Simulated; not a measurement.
`CN1BC1F` → `C=NB(C)F`  (isomerisation)

Gas-phase electronic energies from the program, PBE0-D4/def2-TZVP geometries. CCSD(T)/CBS adds triple-zeta CCSD(T) − MP2 to the extrapolated MP2 energy (def2 sets, frozen cores). DFT in def2-TZVPP. One conformer a species, not always the lowest.

`CN1BC1F`:

```xyz
10

C     0.419   -1.323   -0.130
N     0.011    0.043   -0.244
B    -0.400    1.172   -0.865
C    -0.218    1.104    0.668
F    -1.318    0.935    1.499
H     1.402   -1.389    0.346
H     0.472   -1.775   -1.121
H    -0.296   -1.882    0.477
H    -0.681    1.653   -1.908
H     0.610    1.462    1.278
```

`C=NB(C)F`:

Cartesian coordinates in Å:
```
C 1.970 -0.423 -0.543
N 0.881 0.161 -0.445
B -0.489 0.367 -0.446
C -1.385 0.146 0.819
F -1.047 0.843 -1.573
H 2.052 -1.472 -0.858
H 2.913 0.089 -0.320
H -1.884 1.080 1.095
H -2.179 -0.572 0.587
H -0.832 -0.219 1.685
```

```csv
species,ωB97M-V energy (Eh)
`CN1BC1F`,-258.64415
`C=NB(C)F`,-258.74925
```

Question: Work out ΔE.

Answer: ΔE = (-258.74925) − (-258.64415) = -0.10510 Eh = -275.9 kJ/mol. CCSD(T)/CBS gives -282.5 kJ/mol.

Largest T1 diagnostic among the species: 0.013.

In def2-TZVPP, CCSD(T) changes the Hartree–Fock value by +20.9 kJ/mol (the triples alone add +2.1 kJ/mol) and MP2 changes it by +25.3 kJ/mol. Leaving LDA and LC-ωPBE aside and taking each functional with its dispersion term where it has one, the values, not all of them listed here, spread over 26.8 kJ/mol, from BHLYP-D4 to PBE-D4. LDA lies +16.8 kJ/mol from PBE without D4.

Wall-clock times of runs on species here (10 atoms): PBE-D4/def2-TZVPP single point (2 runs), 2.7 to 9 s each; BHLYP-D4/def2-TZVPP single point (2 runs), 3 to 12 s each; wB97M-V/def2-TZVPP single point (2 runs), 10 to 32 s each; PBE0-D4/def2-TZVP vibrational analysis (2 runs), 2.3 to 9.2 min each. They ran on 2 threads of AMD EPYC or AMD EPYC 7B13. The hosts were shared with other jobs. The program was a development build.
